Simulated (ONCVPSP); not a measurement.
# LDA (Perdew-Wang 92) ONCV dataset for einsteinium, fully relativistic all-electron reference.

* Element: Es
* Generator: ONCVPSP 4.0.1
* Type: optimised norm-conserving Vanderbilt (ONCV)
* Functional: LDA (Perdew-Wang 92)
* Relativity: fully relativistic
* Frozen core: [Xe] 4f14 5d10
* Valence charge: 21
* Reference configuration: 5f11 6s2 6p6 7s1 7p1
* Partial waves: 6s+7s: rc 1.70 bohr, ncon 4, nbas 8, qcut 6.2 1/bohr, 3 projectors, debl 2.7 Ha; 6p+7p: rc 2.20 bohr, ncon 4, nbas 8, qcut 5.8 1/bohr, 2 projectors; d scattering state at 0.18 Ha: rc 1.95 bohr, ncon 4, nbas 8, qcut 5.1 1/bohr, 2 projectors, debl 0.7 Ha; 5f: rc 1.50 bohr, ncon 3, nbas 7, qcut 13.4 1/bohr, 1 projector
* Local potential: polynomial inside 0.95 bohr (lpopt 3, dvloc0 6 Ha)
* Core correction: polynomial model core, fcfact 0.75

Open shells are filled in proportion to 2j + 1.

In the d channel the program set the typed energies aside and used 0.050, 0.750 Ha (j = l + 1/2; the other j can differ).

Calculated quality:

```
Cutoffs needed             : 61 Ha and 68 Ha (the cutoffs (Ha) at which the residual kinetic energy of the hardest occupied pseudo-wave falls to 1 and 0.1 mHa per electron)
Ghost test                 : ghosts flagged at negative energy: s at -62.9 eV; GHOST(+) flagged for p3/2 at 19.9 eV, d5/2 at 96.3 eV, d3/2 at 109.2 eV; a true bound ghost makes a file unfit for plane-wave use
Largest excitation error   : -20 meV (all-electron minus pseudo) for 5f10 6s2 6p6 6d1 7s2 7p0, out of 4 test configurations
rms error of d²Exc/dni dnj : 5.01 mHa without and 2.02 mHa with the model core
```

Generation and tests took about 14 s on one core of a shared server CPU.
